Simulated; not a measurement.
Basis sets compared for V(NH2)2(NMe2)2 (C₄H₁₆N₄V). Charge 0, multiplicity 2. Geometry PBE-D4/def2-SVP. The program on 6 threads of Intel Xeon on a shared host; times are rough, and most runs start from earlier orbitals.

Cartesian coordinates in Å:
```
V 0.117 0.430 -0.626
N -0.758 2.012 -1.066
H -1.618 2.328 -0.599
H -0.269 2.832 -1.447
N 1.334 0.103 -1.997
H 2.103 -0.574 -1.910
H 1.104 0.218 -2.992
N -1.185 -0.888 -0.429
C -2.398 -0.894 -1.222
C -0.911 -2.156 0.214
H -2.380 -1.674 -2.024
H -2.540 0.092 -1.708
H -3.297 -1.105 -0.591
H 0.042 -2.105 0.779
H -1.720 -2.439 0.933
H -0.828 -2.995 -0.521
N 1.086 0.512 0.964
C 0.460 0.406 2.265
C 2.419 1.077 1.009
H 1.037 -0.268 2.946
H -0.566 -0.003 2.169
H 0.386 1.396 2.783
H 2.835 1.154 -0.015
H 2.435 2.098 1.466
H 3.110 0.443 1.619
```

Binding counts from free atoms (V quartet, N quartet, H doublet, C triplet) in the same basis, without a counterpoise term.

```tsv
level	functions	energy (Eh)	HOMO (eV)	LUMO (eV)	binding per atom (eV)	wall time
PBE-D4/def2-SVP	223	-1324.0632	-3.35	-1.47	–	7 s
PBE0-D4/def2-SVP	223	-1324.0912	-5.75	-0.77	3.89	8 s
```

Task: Estimate the rows for PBE-D4/def2-TZVP, PBE0-D4/def2-TZVP (with forces).

Result: 
| level | functions | energy (Eh) | HOMO (eV) | LUMO (eV) | binding per atom (eV) | wall time |
| --- | --- | --- | --- | --- | --- | --- |
| PBE-D4/def2-TZVP | 389 | -1324.6177 | -3.57 | -1.73 | – | 13 s |
| PBE0-D4/def2-TZVP (with forces) | 389 | -1324.6362 | -5.91 | -0.94 | – | 30 s |
